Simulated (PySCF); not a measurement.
CH2Cl, charge +1, singlet, geometry from GFN2-xTB (a state made from the parent by changing its charge). Base run: CAMB3LYP/aug-cc-pVDZ (PySCF).

The PySCF input:
```python
from pyscf import gto, scf, dft

mol = gto.Mole()
mol.atom = '''
    C    -1.02179729    0.00441857   -0.05802083
    Cl    0.54796997   -0.00236959    0.03111544
    H    -1.58802518    0.94412265   -0.09525762
    H    -1.59668052   -0.93035099   -0.08557986
'''
mol.basis = 'aug-cc-pvdz'
mol.charge = 1
mol.verbose = 5
mol.build()

mf = dft.RKS(mol)
mf.xc = 'camb3lyp'
mf.kernel()
```

The base run was repeated with changes; each row names its change, and settings that it needs were set with it.

| change | ΔE vs base (µEh) | grid points | electrons on the grid |
|---|---|---|---|
| base | 0.0 | 52616 | 24.00000 |
| grids.prune = dft.gen_grid.sg1_prune | -7.5 | 21440 | 23.99994 |
| grids.atom_grid = (150, 974) | 0.3 | 318360 | 24.00000 |
| grids.radi_method = mura_knowles | 0.1 | 49808 | 24.00000 |
| grids.level = 5 | 0.3 | 133112 | 24.00000 |
| grids.level = 0 | 7593 | 3952 | 24.00049 |
| grids.level = 2 | 0.3 | 33704 | 24.00000 |
| grids.atom_grid = (30, 110) | 1395 | 9816 | 23.99977 |
| grids.atom_grid = (50, 194) | 5.2 | 26176 | 24.00000 |
| grids.atom_grid = (75, 302) | 0.1 | 57448 | 24.00000 |
| grids.radi_method = gauss_chebyshev | 0.1 | 51464 | 24.00000 |
